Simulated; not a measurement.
# Isomers

Structures of CH$_{4}$BFSi, closed shell, relaxed at PBE0-D4/def2-TZVP (vibrations not checked; lower isomers may exist, and structures with a doubtful reference or unclear bonds are left out). Program: an electronic-structure code. Basis: def2-TZVPP. Cores are frozen in the correlated methods. B3LYP uses VWN-RPA correlation.

(1) Rank them by CCSD(T) energy, lowest first, and give each one's height above the lowest. Links in brackets join atoms within 1.22 times the sum of their covalent radii (1.1 for two metals). (Judge from chemistry; the value comes from the calculation.)
A.
a complex of CH₂BFSi ([F][B][C][SiH2]) + H₂
```
8
angstrom
F 0.2671 -0.4371 -3.2464
B 0.2337 -0.0053 -2.0346
C 0.1987 0.4488 -0.7621
Si 0.1584 1.0088 0.8052
H -1.5506 -0.9871 2.7076
H 1.1554 0.6706 1.8496
H -0.8723 1.9261 1.3488
H -1.5223 -1.2300 2.0010
```
B.
CH₄BFSi ([F][C]1[BH]2[H][SiH2]21)
```
8
angstrom
B -0.2361 0.4705 -0.4485
C 0.6062 0.2181 0.6674
F 1.3823 0.9193 1.4853
Si 0.1001 -1.4630 0.4049
H -0.7199 1.2241 -1.2269
H -0.9683 -2.1589 1.1723
H -0.7326 -0.7390 -0.8007
H 0.9025 -2.4899 -0.3137
```
C.
CH₄BFSi ([BH][CH][SiH2][F])
```
8
angstrom
B -0.5333 1.4341 -0.4650
C 0.2392 0.6573 0.3573
Si 0.2535 -1.1371 -0.0133
F -0.6929 -1.3894 -1.2876
H -1.2133 2.0404 -1.2062
H 0.8371 0.9993 1.1962
H 1.6086 -1.6315 -0.3651
H -0.2864 -1.9509 1.1051
```
D.
CH₄BFSi ([F][SiH]1[BH][CH2]1)
```
8
angstrom
B -0.8451 0.3894 -0.5292
C 0.3086 1.2441 -0.1439
Si 0.5582 -0.7400 0.0320
F 1.8868 -1.0602 -0.8016
H -2.0100 0.5375 -0.3597
H 0.2200 2.1817 0.4021
H 1.3117 1.1647 -0.5867
H 0.7431 -1.4532 1.3188
```

(2) Do PBE-D4, r2SCAN-D4, PBE0-D4, B3LYP-D4, wB97M-V, HF, MP2 give the same order? (Judge from chemistry; the calculation decides.)

T1 diagnostic: at most 0.016.

For scale, one of the runs: CCSD(T)/def2-TZVPP, 191 basis functions, launched by `dft run in.yaml --threads 2 --pin off --events-out ev --progress --plain --max-ram 4352MiB`. The run took 71 s on 2 CPU threads of an Intel Xeon Platinum 8259CL (shared host), with 2.1 GiB of host memory at its peak.

Results:

(1) Computed: C (0.0 kJ/mol), D (59.8 kJ/mol), A (239.6 kJ/mol), B (270.3 kJ/mol). Heights count from the lowest.

(2) By the calculation: All do.
